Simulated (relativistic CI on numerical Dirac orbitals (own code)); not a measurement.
Radial Dirac CI calculation of Mc²⁺.

Command:

```sh
python run_levels.py task.json out
```

Input:

```
atom Mc  Z=115  charge=2  electrons=113
nucleus A=290  rms_radius_fm=6.1036
hamiltonian dirac-coulomb  breit=on  qed=on  c_scale=1
orbitals kli  potential=per-configuration
slater_scale 1
correlation none
mixing on
grid step=0.0125 r_max=131.3
scf mixing=0.4 start=green max_iterations=150 tolerance=2e-08 node_fill=0.05
configurations
  [Rn] 5f14 6d10 7s2 7p
  [Rn] 5f14 6d10 7s2 7d
  [Rn] 5f14 6d10 7s 7p2
  [Rn] 5f14 6d10 7s2 8s
  [Rn] 5f14 6d10 7s2 7f
end
```

Output:

```
SCF 1: [Rn] 5f14 6d10 7s2 7p
 iter      energy (Ha)   residual   last orbital (Ha)
    1    -50877.066102   3.55e+00     -1.27928
    2    -50938.419187   1.64e+00     -0.84003
    3    -50946.166850   5.89e-01     -0.74538
    4    -50947.382030   1.19e-01     -0.75345
    5    -50947.399723   3.53e-02     -0.74334
    6    -50947.403571   1.16e-02     -0.73729
    7    -50947.407645   5.06e-03     -0.73974
    8    -50947.406594   2.25e-04     -0.73893
    9    -50947.406688   1.65e-05     -0.73889
   10    -50947.406687   6.17e-06     -0.73889
   11    -50947.406687   1.05e-06     -0.73890
   12    -50947.406687   5.80e-08     -0.73890
   13    -50947.406687   1.30e-09     -0.73890
SCF 2: [Rn] 5f14 6d10 7s2 7d
 iter      energy (Ha)   residual   last orbital (Ha)
    1    -50877.226238   3.55e+00     -0.62923
    2    -50937.997587   1.65e+00     -0.45263
    3    -50945.763284   5.89e-01     -0.41575
    4    -50946.973615   1.11e-01     -0.41324
    5    -50946.988117   3.31e-02     -0.41015
    6    -50946.992581   1.10e-02     -0.40778
    7    -50946.996127   4.15e-03     -0.40834
    8    -50946.995148   9.54e-04     -0.40810
    9    -50946.995393   2.33e-05     -0.40812
   10    -50946.995385   1.26e-05     -0.40811
   11    -50946.995387   1.79e-06     -0.40812
   12    -50946.995387   4.82e-08     -0.40811
   13    -50946.995387   4.70e-09     -0.40811
SCF 3: [Rn] 5f14 6d10 7s 7p2
 iter      energy (Ha)   residual   last orbital (Ha)
    1    -50876.973610   3.55e+00     -1.27928
    2    -50937.866513   1.64e+00     -0.84375
    3    -50945.614672   5.90e-01     -0.75376
    4    -50946.827893   1.14e-01     -0.76626
    5    -50946.843926   3.47e-02     -0.75631
    6    -50946.848268   1.17e-02     -0.75038
    7    -50946.852149   4.69e-03     -0.75302
    8    -50946.851207   2.69e-04     -0.75219
    9    -50946.851299   3.92e-05     -0.75217
   10    -50946.851304   4.90e-06     -0.75218
   11    -50946.851304   8.17e-07     -0.75218
   12    -50946.851304   6.04e-08     -0.75218
   13    -50946.851304   1.62e-09     -0.75218
SCF 4: [Rn] 5f14 6d10 7s2 8s
 iter      energy (Ha)   residual   last orbital (Ha)
    1    -50877.508667   3.55e+00     -0.69619
    2    -50938.061883   1.65e+00     -0.54731
    3    -50945.862404   5.85e-01     -0.50746
    4    -50947.060745   1.11e-01     -0.50467
    5    -50947.075294   3.14e-02     -0.50134
    6    -50947.079387   1.10e-02     -0.49900
    7    -50947.082973   3.98e-03     -0.49961
    8    -50947.082055   6.51e-04     -0.49938
    9    -50947.082240   8.14e-06     -0.49939
   10    -50947.082234   1.60e-05     -0.49939
   11    -50947.082238   1.19e-06     -0.49939
   12    -50947.082238   3.59e-08     -0.49939
   13    -50947.082238   2.80e-09     -0.49939
SCF 5: [Rn] 5f14 6d10 7s2 7f
 iter      energy (Ha)   residual   last orbital (Ha)
    1    -50877.443612   3.55e+00     -0.28014
    2    -50937.742064   1.65e+00     -0.21492
    3    -50945.562780   5.81e-01     -0.19080
    4    -50946.719752   1.41e-01     -0.19581
    5    -50946.763964   2.85e-02     -0.19334
    6    -50946.772095   8.64e-03     -0.19342
    7    -50946.774048   1.26e-03     -0.19355
    8    -50946.774576   4.37e-04     -0.19367
    9    -50946.774500   1.75e-04     -0.19361
   10    -50946.774528   2.09e-05     -0.19362
   11    -50946.774535   1.03e-06     -0.19362
   12    -50946.774535   1.99e-07     -0.19362
   13    -50946.774535   7.69e-08     -0.19362
   14    -50946.774535   3.25e-08     -0.19362
   15    -50946.774535   1.40e-08     -0.19362
orbital energies (Ha): 6s -7.1128  6p1/2 -5.5467  6p3/2 -3.4555  6d3/2 -1.6223  6d5/2 -1.4405  7s -1.3706  7p1/2 -0.9933  7p3/2 -0.7389
configuration averages (Ha): Dirac-Coulomb, Breit, QED
  7s2 7p                      -50947.406687   88.826695   62.662787
  7s2 7d                      -50946.995387   88.825246   62.662571
  7s 7p2                      -50946.851304   88.826130   62.660022
  7s2 8s                      -50947.082238   88.825640   62.663155
  7s2 7f                      -50946.774535   88.825030   62.662581
levels: no., configuration, term, J, E (cm-1), weight
   1 7s2 7p                 2P*  1/2              0.0  1.00
   2 7s2 7p                 2P*  3/2          60312.1  1.00
   3 7s 7p2                 4P   1/2          80794.9  0.69
   4 7s2 8s                 2S   1/2         110659.2  0.99
   5 7s 7p2                 4P   3/2         122837.8  0.71
   6 7s2 7d                 2D   5/2         126444.1  0.73
   7 7s2 7d                 2D   3/2         128476.6  0.77
   8 7s 7p2                 4P   5/2         141726.8  0.43
   9 7s 7p2                 2D   3/2         149183.2  0.67
  10 7s 7p2                 2P   1/2         152437.3  0.72
  11 7s2 7f                 2F*  7/2         178399.1  1.00
  12 7s2 7f                 2F*  5/2         178724.6  1.00
  13 7s 7p2                 2D   5/2         195799.8  0.53
  14 7s 7p2                 2P   3/2         215124.0  0.74
lowest total energy -50796.100407 Ha
end: converged
```

With so few configurations and no correlation, terms lie too far apart (by 10 to 50 % or more near neutrality), their order can be wrong, and levels of other configurations are missing.
